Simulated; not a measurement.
Minus the highest occupied eigenvalue as an estimate of the ionisation energy, As20+ to As32+. The LB94 potential has the -1/r tail that LDA and GGA lack but no energy functional. Calculated with a radial shooting solver on a logarithmic mesh with Libxc functionals: Dirac Kohn-Sham, LB94 model potential, spin-unpolarised, spherical densities, finite nucleus; open shells fill j = l - 1/2 first; Fermi nuclear charge, rms radius 4.0968 fm.

species  configuration   HOMO  -e(HOMO) (eV)  <r> (bohr)  IE, NIST (eV)       kind
As20+     [Ne] 3s2 3p1  3p1/2         818.37       0.486            814  semi-emp.
As21+         [Ne] 3s2  3s1/2         914.05       0.497            912  semi-emp.
As22+         [Ne] 3s1  3s1/2         961.33       0.490         956.79  semi-emp.
As23+             [Ne]  2p3/2         2335.4       0.174           2357  semi-emp.
As24+     [He] 2s2 2p5  2p3/2         2467.8       0.172           2486  semi-emp.
As25+     [He] 2s2 2p4  2p3/2         2602.7       0.169           2626  semi-emp.
As26+     [He] 2s2 2p3  2p3/2         2739.9       0.167           2766  semi-emp.
As27+     [He] 2s2 2p2  2p1/2         2923.3       0.161           2938  semi-emp.
As28+     [He] 2s2 2p1  2p1/2         3067.1       0.159           3088  semi-emp.
As29+         [He] 2s2  2s1/2         3277.4       0.187           3287  semi-emp.
As30+         [He] 2s1  2s1/2         3399.7       0.185         3411.6     theory
As31+             [He]  1s1/2        14395.0      0.0451        14447.7     theory
As32+              1s1  1s1/2        14893.6      0.0447        15028.9     theory

Reference values: NIST Atomic Spectra Database (exp. = measured, semi-emp. = semi-empirical, theory = theoretical value adopted there). Spin polarisation and multiplet splitting are left out.

Beside tabulated values, note that spin-unpolarised runs miss the spin-polarisation part of the exchange energy of open shells.

Timing: 13 timed runs behind this needed 0.01 to 0.06 s of wall time each (median 0.05 s), on one thread (processor not recorded).
